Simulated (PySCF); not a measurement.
A survey of 29Si NMR shifts

- geometry: GFN2-xTB
- shielding tensors at PBE0/pcSseg-1 (GIAO)
- run in PySCF 2.14
- fast rotation and ring inversion assumed for equivalent nuclei, gas phase, relativity neglected, one computed conformer

Shieldings were converted by a linear fit to measured shifts: 29Si: δ = 279.94 − 0.822σ (rms 8.9 ppm, 72 shifts, 25.8 ppm with the 6 outliers that the fit left out vs TMS, solution or neat liquid). Occasional misses reach two or three times the rms, and more in compound classes unlike the fitted ones.

Problem. Give the 29Si shifts of `NC(=O)CCOC(=O)[SiH2][SiH3]`, `CC(=O)[SiH2]O[SiH2][SiH2]F`, `C[SiH2][C@H](OC1CC1)C(N)=O`, `CCO[C@@H]1CC[Si@H](O)[SiH2]1`, `C[SiH2]c1ccc(N(C)C)o1`, `CC/C=C1\C=CO[SiH2]1`, `C=N[SiH2][C@@H](C)COC(C)=O`.

Solution. 
| compound | environment | δ (ppm) |
| --- | --- | --- |
| [NH2:1][C:2](=[O:3])[CH2:4][CH2:5][O:6][C:7](=[O:8])[SiH2:9][SiH3:10] | Si9: silicon bonded to C, Si, 2 H | -77.1 |
| [NH2:1][C:2](=[O:3])[CH2:4][CH2:5][O:6][C:7](=[O:8])[SiH2:9][SiH3:10] | Si10: silicon bonded to Si, 3 H | -101.5 |
| [CH3:1][C:2](=[O:3])[SiH2:4][O:5][SiH2:6][SiH2:7][F:8] | Si7: silicon bonded to F, Si, 2 H | -28.8 |
| [CH3:1][C:2](=[O:3])[SiH2:4][O:5][SiH2:6][SiH2:7][F:8] | Si6: silicon bonded to O, Si, 2 H | -31.6 |
| [CH3:1][C:2](=[O:3])[SiH2:4][O:5][SiH2:6][SiH2:7][F:8] | Si4: silicon bonded to C, O, 2 H | -54.9 |
| C[SiH2][C@H](OC1CC1)C(N)=O | silicon bonded to 2 C, 2 H | -34.1 |
| [CH3:1][CH2:2][O:3][C@@H:4]1[CH2:5][CH2:6][Si@H:7]([OH:8])[SiH2:9]1 | Si7: silicon bonded to C, O, Si, H, in a 5-membered ring | 1.5 |
| [CH3:1][CH2:2][O:3][C@@H:4]1[CH2:5][CH2:6][Si@H:7]([OH:8])[SiH2:9]1 | Si9: silicon bonded to C, Si, 2 H, in a 5-membered ring | -83.3 |
| C[SiH2]c1ccc(N(C)C)o1 | silicon bonded to 2 C, 2 H | -57.9 |
| CC/C=C1\C=CO[SiH2]1 | silicon bonded to C, O, 2 H, in a 5-membered ring | -19.6 |
| C=N[SiH2][C@@H](C)COC(C)=O | silicon bonded to C, N, 2 H | -27.2 |

Problem. Match the shifts -13.1, -33.4, -42.1, -57.7 ppm to `C=CCO[Si@](N)(O)C(=C)C`, `CO[Si@H](O)CO/C=C\F`, `CC(C)(C)[C@]([SiH3])(C#N)C=O`, `C(=C1CC1)[SiH]1COC1`.

Solution. -13.1: C(=C1CC1)[SiH]1COC1 (silicon bonded to 3 C, H, in a 4-membered ring); -33.4: CO[Si@H](O)CO/C=C\F (silicon bonded to C, 2 O, H); -42.1: C=CCO[Si@](N)(O)C(=C)C (silicon bonded to C, N, 2 O); -57.7: CC(C)(C)[C@]([SiH3])(C#N)C=O (silicon bonded to C, 3 H).

Run times: 11 timed runs behind this (PBE0/pcSseg-1 NMR shielding; inputs of 17 to 23 atoms) needed 44 s to 2.2 min of wall time each (median 80 s), on one thread of various Arm Neoverse and Intel Xeon processors. The hosts were shared, so the times are rough.
